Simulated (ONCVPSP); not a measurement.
**LDA (Perdew-Wang 92) ONCV dataset for einsteinium, scalar-relativistic all-electron reference.**

Es, optimised norm-conserving Vanderbilt (ONCV), made with ONCVPSP 4.0.1 (LDA (Perdew-Wang 92), scalar-relativistic). Core [Xe] 4f14 5d10, reference 5f10 6s2 6p6 6d1 7s2. Waves: 6s+7s: rc 2.45 bohr, ncon 5, nbas 9, qcut 4.6 1/bohr, 2 projectors; 6p: rc 2.55 bohr, ncon 4, nbas 7, qcut 5.7 1/bohr, 3 projectors, debl 1.6 Ha; 6d: rc 2.40 bohr, ncon 3, nbas 8, qcut 3.4 1/bohr, 2 projectors, debl 1.6 Ha; 5f: rc 1.15 bohr, ncon 4, nbas 9, qcut 14 1/bohr, 2 projectors, debl 1.8 Ha. Local part: polynomial inside 0.90 bohr (lpopt 4, dvloc0 0 Ha). Core correction: Teter function fitted to the true core (icmod 2), fcfact 0.3.

- Cutoffs needed: 77 Ha and 86 Ha (the cutoffs (Ha) at which the residual kinetic energy of the hardest occupied pseudo-wave falls to 1 and 0.1 mHa per electron)
- Ghost test: ghosts flagged at negative energy: s at -176.4 eV; GHOST(+) flagged for p at 38.5 eV, d at 115.4 eV; a true bound ghost makes a file unfit for plane-wave use
- Largest excitation error: -117 meV (all-electron minus pseudo) for 5f11 6s2 6p6 6d0 7s2, out of 4 test configurations
- rms error of d²Exc/dni dnj: 4.35 mHa without and 1.33 mHa with the model core

Time and hardware: the ONCVPSP run behind this took 6.1 s of wall time on one thread (processor not recorded).
